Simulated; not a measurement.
Ru(C5H4Me)(CO)2(SH) (C8H8O2RuS) was relaxed with PBE-D4 (def2-SVP) in these states: neutral singlet, neutral triplet. The geometries follow in no particular order.

In the def2 sets Ru takes a core potential; there is no spin–orbit coupling.

A:

```xyz
20

Ru    0.1882   -0.7686   -0.8694
C    -0.2654    0.9795    1.0791
C    -1.5801    1.4919    1.5714
C     0.5237   -0.0390    1.6418
C     1.7068   -0.2254    0.8190
C     1.6914    0.7648   -0.2202
C     0.4216    1.4299   -0.1309
H    -2.3290    1.5333    0.7546
H    -1.4776    2.5237    1.9720
H    -1.9884    0.8516    2.3761
H     0.2592   -0.6462    2.5171
H     2.5390   -0.9035    1.0463
H     2.5032    0.9937   -0.9200
H     0.0922    2.2643   -0.7640
C     1.1000   -2.2508   -1.5640
O     1.7029   -3.1564   -1.9816
C    -0.3609   -0.4111   -2.6179
O    -0.6784   -0.1486   -3.7091
S    -1.8314   -1.7429    0.0190
H    -2.2169   -2.5402   -1.0193
```

B:

```xyz
20

Ru    0.494    0.223    0.803
C    -0.732   -0.329   -1.108
C    -0.352   -0.015   -2.520
C    -0.386   -1.522   -0.381
C    -0.994   -1.447    0.926
C    -1.698   -0.201    1.016
C    -1.531    0.490   -0.243
H    -0.357    1.076   -2.705
H    -1.077   -0.487   -3.217
H     0.656   -0.401   -2.762
H     0.217   -2.352   -0.769
H    -0.945   -2.217    1.706
H    -2.287    0.148    1.872
H    -1.952    1.469   -0.504
C     1.839   -0.569    1.802
O     2.666   -1.100    2.427
C     0.592    1.779    1.812
O     0.614    2.759    2.440
S     2.147    1.106   -0.728
H     3.085    1.590    0.135
```

**Question.** Judge from the bond lengths which geometry belongs to which state (an estimate).

**Answer.** A is the neutral triplet (Ru1–C4 2.636 Å, Ru1–C2 2.657 Å, Ru1–C5 2.335 Å); B is the neutral singlet (Ru1–C4 2.285 Å, Ru1–C2 2.336 Å, Ru1–C5 2.240 Å).

Of two timed runs behind this (PBE-D4/def2-SVP relaxation; inputs of 20 atoms), the shorter took 15 s of wall time and the longer 54 s, on one NVIDIA H100 GPU, with 2 threads of AMD EPYC 7R13. Launch command: `dft run in.yaml --threads 2 --pin off --events-out ev --progress --plain --max-ram 32768MiB --backend cuda --devices 0, --max-vram 18GiB`. The hosts and some GPUs were shared, and the program was a development build.
